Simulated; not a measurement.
Steps of a relaxation of `C[Si]1(Cl)CC1` with RKS PBE-D4/def2-SVP.

```sh
$ dft run in.yaml --threads 4 --pin off --events-out ev --progress --plain --max-ram 10444MiB
```

```yaml
crystal:
  periodic: [false, false, false]
  atoms:
    - {symbol: C, position_ang: [-1.117700, -0.800600, 1.165100]}
    - {symbol: Si, position_ang: [0.372600, -0.545200, 0.231300]}
    - {symbol: Cl, position_ang: [2.068000, -0.915600, 1.212900]}
    - {symbol: C, position_ang: [0.586900, 1.213000, -0.508400]}
    - {symbol: C, position_ang: [0.506400, 0.059400, -1.483600]}
    - {symbol: H, position_ang: [-1.266800, -0.004800, 1.957200]}
    - {symbol: H, position_ang: [-1.204600, -1.743900, 1.619200]}
    - {symbol: H, position_ang: [-2.006600, -0.629200, 0.503000]}
    - {symbol: H, position_ang: [-0.378400, 1.813100, -0.344900]}
    - {symbol: H, position_ang: [1.450600, 1.699700, -0.263200]}
    - {symbol: H, position_ang: [-0.378300, -0.054900, -2.077000]}
    - {symbol: H, position_ang: [1.444800, -0.146200, -1.977700]}
basis:
  gaussian: {orbitals: def2-SVP}
hamiltonian: {xc: pbe, dispersion: d4}
relax: {f_tol: 0.03, max_steps: 200}
```

Positions (Å) and forces (eV/Å) along the path, 8 of 8 steps:

```xyz
12
step=1 energy=-23603.1091 eV
C    -1.118   -0.801    1.165   -2.299    2.209    0.352
Si    0.373   -0.545    0.231    0.566    1.726   -0.784
Cl    2.068   -0.916    1.213    1.739   -0.899    0.994
C     0.587    1.213   -0.508   -4.991   -1.109    0.507
C     0.506    0.059   -1.484    0.742    0.036   -0.066
H    -1.267   -0.005    1.957    0.409   -0.556   -0.315
H    -1.205   -1.744    1.619   -0.255   -1.957    0.881
H    -2.007   -0.629    0.503    0.278   -0.303    0.048
H    -0.378    1.813   -0.345    1.170   -0.398   -0.443
H     1.451    1.700   -0.263    2.924    1.571    0.414
H    -0.378   -0.055   -2.077   -0.796    0.036   -0.899
H     1.445   -0.146   -1.978    0.513   -0.354   -0.688
12
step=2 energy=-23603.7802 eV
C    -1.155   -0.798    1.191   -1.085    0.445    0.454
Si    0.397   -0.462    0.297    1.039    0.991   -0.135
Cl    2.157   -1.083    1.264   -0.283   -0.068   -0.151
C     0.542    1.251   -0.511   -1.259   -0.283    0.932
C     0.516    0.064   -1.474    0.235   -0.386   -0.236
H    -1.282   -0.051    2.013    0.119   -0.248   -0.126
H    -1.236   -1.797    1.622   -0.019   -0.528    0.166
H    -2.020   -0.642    0.504    0.175   -0.081    0.018
H    -0.386    1.876   -0.452    0.495   -0.155   -0.150
H     1.459    1.797   -0.333    0.626    0.401   -0.177
H    -0.375   -0.048   -2.100   -0.159   -0.033   -0.322
H     1.458   -0.162   -1.988    0.117   -0.056   -0.273
12
step=3 energy=-23603.9202 eV
C    -1.179   -0.825    1.214   -0.348    0.260    0.163
Si    0.398   -0.348    0.355    0.488    0.442   -0.161
Cl    2.124   -1.049    1.314   -0.158   -0.024   -0.079
C     0.566    1.313   -0.508   -0.546   -0.804    0.019
C     0.508    0.025   -1.465    0.088    0.360    0.480
H    -1.304   -0.210    2.133    0.017   -0.123   -0.072
H    -1.251   -1.890    1.495    0.087   -0.131   -0.030
H    -2.020   -0.582    0.530    0.026   -0.033    0.051
H    -0.325    1.980   -0.500    0.237   -0.145   -0.176
H     1.515    1.865   -0.446    0.130    0.012   -0.116
H    -0.394   -0.103   -2.088   -0.005    0.092   -0.059
H     1.439   -0.232   -2.001   -0.016    0.094   -0.020
12
step=4 energy=-23603.9532 eV
C    -1.194   -0.826    1.242   -0.029   -0.051    0.194
Si    0.398   -0.297    0.401    0.030   -0.130   -0.115
Cl    2.095   -1.078    1.341   -0.095    0.090   -0.029
C     0.558    1.308   -0.518    0.087    0.203   -0.238
C     0.519    0.023   -1.431   -0.042    0.045    0.051
H    -1.300   -0.319    2.233    0.005   -0.158   -0.256
H    -1.247   -1.932    1.404    0.067    0.348   -0.088
H    -2.042   -0.518    0.591    0.041   -0.035    0.101
H    -0.315    1.986   -0.630    0.157   -0.082    0.146
H     1.520    1.865   -0.545   -0.222   -0.103    0.132
H    -0.373   -0.074   -2.080    0.078   -0.067    0.049
H     1.458   -0.195   -1.974   -0.077   -0.059    0.054
12
step=5 energy=-23603.9690 eV
C    -1.206   -0.828    1.248    0.065   -0.008   -0.001
Si    0.361   -0.278    0.381   -0.001   -0.031    0.013
Cl    2.070   -1.008    1.334   -0.047    0.005    0.003
C     0.563    1.316   -0.546   -0.006    0.054   -0.012
C     0.512    0.028   -1.445    0.042   -0.022    0.030
H    -1.272   -0.370    2.257   -0.005   -0.067   -0.025
H    -1.213   -1.934    1.353   -0.033    0.088    0.023
H    -2.093   -0.518    0.660    0.017    0.001   -0.011
H    -0.282    2.021   -0.653    0.026   -0.012    0.031
H     1.538    1.835   -0.499   -0.040    0.005   -0.016
H    -0.362   -0.073   -2.113    0.008   -0.019    0.004
H     1.459   -0.246   -1.943   -0.025    0.005   -0.040
12
step=6 energy=-23603.9725 eV
C    -1.197   -0.816    1.241    0.034   -0.015   -0.015
Si    0.380   -0.279    0.389    0.007    0.022    0.008
Cl    2.076   -0.984    1.375    0.009   -0.013    0.015
C     0.548    1.311   -0.554    0.081   -0.010    0.027
C     0.527    0.010   -1.439   -0.102    0.022    0.008
H    -1.230   -0.454    2.287    0.017    0.032    0.022
H    -1.274   -1.920    1.257   -0.014   -0.050   -0.006
H    -2.070   -0.407    0.696   -0.027    0.016   -0.027
H    -0.312    1.997   -0.641   -0.014   -0.019   -0.046
H     1.509    1.853   -0.528   -0.001    0.018    0.014
H    -0.351   -0.122   -2.095   -0.004   -0.019   -0.004
H     1.470   -0.243   -1.954    0.015    0.017    0.003
12
step=7 energy=-23603.9731 eV
C    -1.194   -0.819    1.236    0.010    0.015    0.019
Si    0.386   -0.276    0.396   -0.026   -0.015   -0.017
Cl    2.079   -0.989    1.383    0.001    0.003    0.000
C     0.555    1.313   -0.550   -0.045    0.007   -0.006
C     0.518    0.012   -1.434    0.065   -0.009    0.001
H    -1.235   -0.445    2.279   -0.009   -0.004   -0.006
H    -1.270   -1.924    1.259    0.004   -0.009    0.001
H    -2.064   -0.416    0.679    0.002    0.006   -0.001
H    -0.305    1.998   -0.651   -0.007    0.013    0.028
H     1.516    1.855   -0.525    0.001   -0.012   -0.023
H    -0.367   -0.127   -2.081    0.004    0.024    0.012
H     1.457   -0.237   -1.957   -0.001   -0.020   -0.007
12
step=8 energy=-23603.9736 eV
C    -1.194   -0.819    1.237    0.001   -0.004    0.002
Si    0.385   -0.278    0.393   -0.005    0.000   -0.001
Cl    2.078   -0.989    1.381    0.000   -0.001   -0.001
C     0.553    1.312   -0.550    0.002    0.003    0.000
C     0.521    0.012   -1.435    0.006   -0.001   -0.001
H    -1.234   -0.443    2.279   -0.001    0.001    0.000
H    -1.271   -1.924    1.262    0.000    0.005    0.000
H    -2.064   -0.414    0.681    0.001    0.000    0.000
H    -0.309    1.996   -0.644    0.001   -0.004    0.001
H     1.513    1.855   -0.528   -0.001    0.002    0.001
H    -0.363   -0.122   -2.085   -0.002   -0.002    0.000
H     1.461   -0.240   -1.957   -0.002    0.002    0.000
```

Run time 9.5 s (4 threads of an Arm Neoverse V2 on a shared host); peak host memory 0.16 GiB.
